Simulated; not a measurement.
All-electron atom: neutral neptunium in [Rn] 5f5 7s2 (not the ground configuration). Method: Dirac Kohn-Sham, PBE, spin-unpolarised, spherical densities, point nucleus; open shells fill j = l - 1/2 first; computed with a radial shooting solver on a logarithmic mesh with Libxc functionals.

Radial electron density D(r) = 4 pi r^2 rho(r):

```
   r/bohr * D(r) (the largest magnitude, 181, reaches the edge; | marks zero)
 0.002685 |                      *
  0.00315 |                          *
 0.003727 |                              *
 0.004373 |                                  *
 0.005132 |                                     *
 0.006023 |                                        *
 0.007068 |                                          *
 0.008294 |                                           *
 0.009733 |                                           *
  0.01142 |                                          *
  0.01351 |                                        *
  0.01586 |                                      *
  0.01861 |                                      *
  0.02184 |                                       *
  0.02562 |                                           *
  0.03007 |                                                *
  0.03529 |                                                    *
  0.04141 |                                                      *
  0.04899 |                                                    *
  0.05749 |                                                *
  0.06746 |                                            *
  0.07917 |                                            *
   0.0929 |                                                *
    0.109 |                                                    *
   0.1279 |                                                   *
   0.1501 |                                            *
   0.1776 |                                   *
   0.2084 |                                *
   0.2446 |                                   *
    0.287 |                                      *
   0.3368 |                                  *
   0.3953 |                         *
   0.4638 |                 *
   0.5443 |             *
   0.6439 |           *
   0.7556 |          *
   0.8867 |        *
    1.041 |     *
    1.221 |    *
    1.433 |   *
    1.682 |  *
    1.973 | *
    2.334 |*
     2.74 |*
    3.215 *
    3.773 *
    4.427 *
    5.195 *
    6.097 *
    7.155 *
    8.464 *
    9.932 *
    11.66 *
    13.68 *
```

D(r) has 4 maxima, at r = 0.00863, 0.0414, 0.116, 0.287 bohr, and minima at 0.0177, 0.0731, 0.205 bohr, inside which lie 2.07, 10.89, 30.17 electrons.

The calculation behind this took 0.2 s (wall time) on one thread (processor not recorded).
